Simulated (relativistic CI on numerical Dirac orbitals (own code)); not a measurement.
## What each ingredient does to the levels of No XCVIII

Base calculation: Dirac-Coulomb-Breit CI, orbitals from a KLI potential per configuration, model QED, unscaled Slater integrals.

Configuration list (outside the closed core 1s2): 2s²2p, 2s2p², 2p³, 2s²3s, 2s²3p, 2s²3d, 2p²3s, 2p²3p, 2p²3d, 2s2p3s, 2s2p3p, 2s2p3d, 2s²4s, 2s²4p, 2s²4d, 2s²4f. Levels of other configurations are missing.

The lowest level and the first level of each name with at least 55 % of one term (blank where a level has no safe partner in the second run):

```
        Level  Base (eV)  Shift (eV)
 2s²2p ²P°1/2        0.0         0.0
 2s²2p ²P°3/2     6890.5        +0.3
  2s2p² ⁴P3/2     7234.4        +0.5
  2s2p² ²D5/2     7275.1        +0.5
  2s2p² ²D3/2     7402.8        +0.5
  2s2p² ²P1/2     7405.7        +0.5
  2s2p² ⁴P5/2    14148.0        +0.5
  2s2p² ²S1/2    14325.1        +0.5
  2s2p² ²P3/2    14326.5        +0.5
   2p³ ⁴S°3/2    14705.5        +1.1
   2p³ ²D°5/2    14722.3        +1.1
   2p³ ²P°1/2    14822.2        +1.1
  2s²3s ²S1/2    23684.2        -1.5
 2s²3p ²P°1/2    23835.1        -1.1
2s2p3s ⁴P°1/2    24009.8        -2.0
2s2p3s ⁴P°3/2    24043.1        -1.9
2s2p3s ²P°1/2    24106.5        -1.8
 2s2p3p ⁴D1/2    24134.1        -1.7
 2s²3p ²P°3/2    25872.5        -1.0
  2s²3d ²D3/2    25950.0        -1.6
2s2p3d ⁴F°3/2    26260.7        -2.6
  2s²3d ²D5/2    26414.2        -1.5
```

At this charge energies of transitions that change n are usually good to better than 1 %, and those within a shell (Δn = 0) to a few per cent.

(1) One thing was changed in a second run, which moved the levels as shown. Which?
A. configuration mixing switched off
B. one mean potential for all configurations
C. QED terms removed
D. Breit term removed

Results:

(1) B. One mean potential for all configurations. One potential for all configurations removes the relaxation of the orbitals, which moves whole configurations and changes the integrals a little.

LS names give the leading component of a level, which can be under half, so a name can repeat, a term be missing and a line seem to break the LS rules.

Run times: of two timed runs behind this, the shorter needed 0.34 s of wall time and the longer 0.42 s, on one thread (processor not recorded).
